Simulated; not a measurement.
All-electron atom: neutral fluorine in [He] 2s2 2p5 (the NIST ground configuration). Method: Dirac Kohn-Sham, B86b exchange with PBE correlation, spin-unpolarised, spherical densities, finite nucleus; open shells fill j = l - 1/2 first; Fermi nuclear charge, rms radius 2.8976 fm; computed with a radial shooting solver on a logarithmic mesh with Libxc functionals.

Unscreened Slater integrals over Kohn-Sham orbitals (cm^-1). Large and small components are both included.

\begin{tabular}{lr}
integral & value \\ \hline
F0(2p3/2,2p3/2) & 186810 \\
F2(2p3/2,2p3/2) & 81853 \\
F0(2p3/2,2p1/2) & 187030 \\
G2(2p3/2,2p1/2) & 81921 \\
F0(2p3/2,2s1/2) & 192460 \\
G1(2p3/2,2s1/2) & 115640 \\
F0(2p3/2,1s1/2) & 275450 \\
G1(2p3/2,1s1/2) & 28621 \\
F0(2p1/2,2p1/2) & 187250 \\
F0(2p1/2,2s1/2) & 192680 \\
G1(2p1/2,2s1/2) & 115740 \\
F0(2p1/2,1s1/2) & 276110 \\
G1(2p1/2,1s1/2) & 28752 \\
F0(2s1/2,2s1/2) & 199650 \\
F0(2s1/2,1s1/2) & 285430 \\
G0(2s1/2,1s1/2) & 20485 \\
F0(1s1/2,1s1/2) & 1173500 \\
\end{tabular}

Timing: the run behind this took 0.07 s on one thread (processor not recorded).
